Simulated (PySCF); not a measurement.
C₈H₁₁, charge +1, singlet, geometry from GFN2-xTB (a state made from the parent by changing its charge); PySCF with DF-SVWN5/def2-SVP.

PySCF was given this input:
```python
from pyscf import gto, scf, dft

mol = gto.Mole()
mol.atom = '''
    C    -0.713442    1.276176    0.003427
    C     0.503512    1.619878    0.096482
    C     1.782673    0.819382   -0.024491
    C     1.586038   -0.638334   -0.433556
    C     0.727223   -1.387480    0.546093
    C    -0.598582   -1.426796    0.529551
    C    -1.453438   -0.760879   -0.503192
    C    -1.969237    0.685045   -0.070822
    H     0.685983    2.671224    0.315684
    H     2.268671    0.875864    0.953170
    H     2.422841    1.328513   -0.747590
    H     1.162795   -0.686082   -1.438690
    H     2.573470   -1.100169   -0.475474
    H     1.254427   -1.917085    1.325236
    H    -1.126521   -1.977336    1.293679
    H    -0.943614   -0.693590   -1.465115
    H    -2.379069   -1.322311   -0.646521
    H    -2.493315    0.624746    0.883519
    H    -2.614148    1.074268   -0.858840
'''
mol.basis = 'def2-svp'
mol.charge = 1
mol.spin = 0
mol.verbose = 4
mol.build()

mf = dft.RKS(mol)
mf.xc = 'lda,vwn'
mf = mf.density_fit(auxbasis='def2-universal-jkfit')
mf.kernel()
mf.analyze()
```

What does PySCF print? Leave out banner, timings and long lists.


```
PySCF version 2.14.0

[INPUT] verbose = 4
[INPUT] num. atoms = 19
[INPUT] num. electrons = 58
[INPUT] charge = 1
[INPUT] spin (= nelec alpha-beta = 2S) = 0
[INPUT] symmetry False subgroup None
[INPUT] Mole.unit = angstrom
[INPUT] Symbol           X                Y                Z      unit          X                Y                Z       unit  Magmom
[...]
nuclear repulsion = 359.075026759409
number of shells = 81
number of NR pGTOs = 269
number of NR cGTOs = 167
basis = def2-svp
ecp = {}

******** <class 'pyscf.df.df_jk.DFRKS'> ********
method = DFRKS
initial guess = minao
damping factor = 0
level_shift factor = 0
DIIS = <class 'pyscf.scf.diis.CDIIS'>
diis_start_cycle = 1
diis_space = 8
diis_damp = 0
SCF conv_tol = 1e-09
SCF conv_tol_grad = None
SCF max_cycles = 50
direct_scf = False
XC library pyscf.dft.libxc version 7.1.2
    S. Lehtola, C. Steigemann, M. J. T. Oliveira, and M. A. L. Marques,  SoftwareX 7, 1–5 (2018)
XC functionals = lda,vwn
    P. A. M. Dirac,  Math. Proc. Cambridge Philos. Soc. 26, 376 (1930)
    F. Bloch,  Z. Phys. 57, 545 (1929)
    S. H. Vosko, L. Wilk, and M. Nusair,  Can. J. Phys. 58, 1200 (1980)
radial grids:
    Treutler-Ahlrichs [JCP 102, 346 (1995); DOI:10.1063/1.469408] (M4) radial grids

becke partition: Becke, JCP 88, 2547 (1988); DOI:10.1063/1.454033
pruning grids: <function nwchem_prune>
grids dens level: 3
symmetrized grids: False
atomic radii adjust function: <function treutler_atomic_radii_adjust>
small_rho_cutoff = 0
Set gradient conv threshold to 3.16228e-05
Initial guess from minao.
tot grids = 220832
init E= -308.936834055066
[...]
cycle= 1 E= -307.886504571723  delta_E= 1.05  |g|= 0.54  |ddm|=  4.9
[...]
cycle= 2 E= -306.574175963522  delta_E= 1.31  |g|=  1.8  |ddm|= 2.84
[...]
cycle= 3 E= -307.921198930518  delta_E= -1.35  |g|= 0.407  |ddm|= 2.65
[...]
cycle= 4 E= -307.968630467803  delta_E= -0.0474  |g|= 0.0935  |ddm|= 0.531
[...]
cycle= 5 E= -307.970122666577  delta_E= -0.00149  |g|= 0.069  |ddm|= 0.229
[...]
cycle= 6 E= -307.970858527322  delta_E= -0.000736  |g|= 0.0432  |ddm|= 0.114
[...]
cycle= 7 E= -307.971356916528  delta_E= -0.000498  |g|= 0.00909  |ddm|= 0.0527
[...]
cycle= 8 E= -307.97137422919  delta_E= -1.73e-05  |g|= 0.0046  |ddm|= 0.0141
[...]
cycle= 9 E= -307.971379883359  delta_E= -5.65e-06  |g|= 0.00124  |ddm|= 0.00616
[...]
cycle= 10 E= -307.971380251442  delta_E= -3.68e-07  |g|= 0.000498  |ddm|= 0.00184
[...]
cycle= 11 E= -307.971380315556  delta_E= -6.41e-08  |g|= 8e-05  |ddm|= 0.00061
[...]
cycle= 12 E= -307.971380316122  delta_E= -5.66e-10  |g|= 6.62e-05  |ddm|= 0.000155
[...]
cycle= 13 E= -307.97138031726  delta_E= -1.14e-09  |g|= 8.33e-06  |ddm|= 8.57e-05
[...]
cycle= 14 E= -307.971380317261  delta_E= -1.14e-12  |g|= 7.89e-06  |ddm|= 2.04e-05
[...]
Extra cycle  E= -307.971380317221  delta_E= 4.05e-11  |g|= 1.43e-05  |ddm|= 2.51e-05
converged SCF energy = -307.971380317221
**** SCF Summaries ****
Total Energy =                        -307.971380317220508
Nuclear Repulsion Energy =             359.075026759409468
One-electron Energy =                -1117.327885448198685
Two-electron Energy =                  450.281478371568710
Two-electron Coulomb Energy =          494.438710416108165
DFT Exchange-Correlation Energy =      -44.157232044539448
HOMO-LUMO gap [eV] =                     1.379115751274388
**** MO energy ****
[...]
 ** Mulliken pop on meta-lowdin orthogonal AOs  **
 ** Mulliken pop  **
 ** Mulliken atomic charges  **
charge of    0C =      0.27773
charge of    1C =     -0.10593
charge of    2C =     -0.16444
charge of    3C =     -0.21310
charge of    4C =     -0.09376
charge of    5C =     -0.14226
charge of    6C =     -0.15656
charge of    7C =     -0.20317
charge of    8H =      0.23226
charge of    9H =      0.16219
charge of   10H =      0.16304
charge of   11H =      0.12318
charge of   12H =      0.15135
charge of   13H =      0.14054
charge of   14H =      0.13690
charge of   15H =      0.14020
charge of   16H =      0.18065
charge of   17H =      0.18326
charge of   18H =      0.18794

WARN: System has nonzero charge 1; the dipole moment is origin-dependent.
Location of origin: [0. 0. 0.]

Dipole moment(X, Y, Z, Debye): -1.28344,  2.76644, -0.22760
```
